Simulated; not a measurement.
Db XI, 95 electrons, occupied as [Hg] 5f(5/2: 5, 7/2: 6) 6p(1/2: 2, 3/2: 2) (not the ground configuration).

All-electron calculation, Dirac Kohn-Sham, BLYP, spin-unpolarised, spherical densities, finite nucleus; Fermi nuclear charge, rms radius 5.96 fm (estimated from 0.836 A^(1/3) + 0.57 fm). Program: a radial shooting solver on a logarithmic mesh with Libxc functionals.

Energy parts (eV):
total: -1080106.30
kinetic: 1444992.40
electron-nucleus: -2886293.53
Hartree: 377859.39
exchange-correlation: -16664.56

Orbitals (lengths in bohr, moments of r in powers of bohr; r(max) is where P^2 peaks; r(90%) holds 90 % of the orbital's charge):
1s1/2: occ. 2; eigenvalue (eV) -161252.1; r(90%) 0.0208; r(max) 0.006218
2s1/2: occ. 2; eigenvalue (eV) -31904.24; r(90%) 0.0729; r(max) 0.03911
2p1/2: occ. 2; eigenvalue (eV) -30984.91; r(90%) 0.0621; r(max) 0.02654
2p3/2: occ. 4; eigenvalue (eV) -23411.97; r(90%) 0.0783; r(max) 0.03734
3s1/2: occ. 2; eigenvalue (eV) -8504.092; r(90%) 0.177; r(max) 0.1116
3p1/2: occ. 2; eigenvalue (eV) -8065.906; r(90%) 0.169; r(max) 0.1021
3p3/2: occ. 4; eigenvalue (eV) -6262.130; r(90%) 0.199; r(max) 0.1232
3d3/2: occ. 4; eigenvalue (eV) -5574.614; r(90%) 0.177; r(max) 0.09369
3d5/2: occ. 6; eigenvalue (eV) -5242.622; r(90%) 0.185; r(max) 0.09902
4s1/2: occ. 2; eigenvalue (eV) -2450.240; r(90%) 0.368; r(max) 0.2470
4p1/2: occ. 2; eigenvalue (eV) -2241.433; r(90%) 0.367; r(max) 0.2416
4p3/2: occ. 4; eigenvalue (eV) -1740.901; r(90%) 0.423; r(max) 0.2809
4d3/2: occ. 4; eigenvalue (eV) -1413.394; r(90%) 0.423; r(max) 0.2671
4d5/2: occ. 6; eigenvalue (eV) -1327.397; r(90%) 0.438; r(max) 0.2776
4f5/2: occ. 6; eigenvalue (eV) -896.1748; r(90%) 0.425; r(max) 0.2294
4f7/2: occ. 8; eigenvalue (eV) -871.5964; r(90%) 0.432; r(max) 0.2338
5s1/2: occ. 2; eigenvalue (eV) -710.0944; r(90%) 0.725; r(max) 0.4971
5p1/2: occ. 2; eigenvalue (eV) -620.4993; r(90%) 0.747; r(max) 0.5044
5p3/2: occ. 4; eigenvalue (eV) -483.8753; r(90%) 0.862; r(max) 0.5801
5d3/2: occ. 4; eigenvalue (eV) -352.3790; r(90%) 0.941; r(max) 0.6063
5d5/2: occ. 6; eigenvalue (eV) -332.1170; r(90%) 0.977; r(max) 0.6288
5f5/2: occ. 5; eigenvalue (eV) -180.3891; r(90%) 1.22; r(max) 0.6997
5f7/2: occ. 6; eigenvalue (eV) -176.4842; r(90%) 1.25; r(max) 0.7126
6s1/2: occ. 2; eigenvalue (eV) -231.6561; r(90%) 1.47; r(max) 0.9975
6p1/2: occ. 2; eigenvalue (eV) -200.1994; r(90%) 1.57; r(max) 1.052
6p3/2: occ. 2; eigenvalue (eV) -169.7890; r(90%) 1.80; r(max) 1.216

The highest occupied level is 6p3/2 at -169.79 eV. The density falls to 0.001 e/bohr^3 at r = 2.50 bohr.

The calculation behind this needed 0.25 s on one thread (processor not recorded).
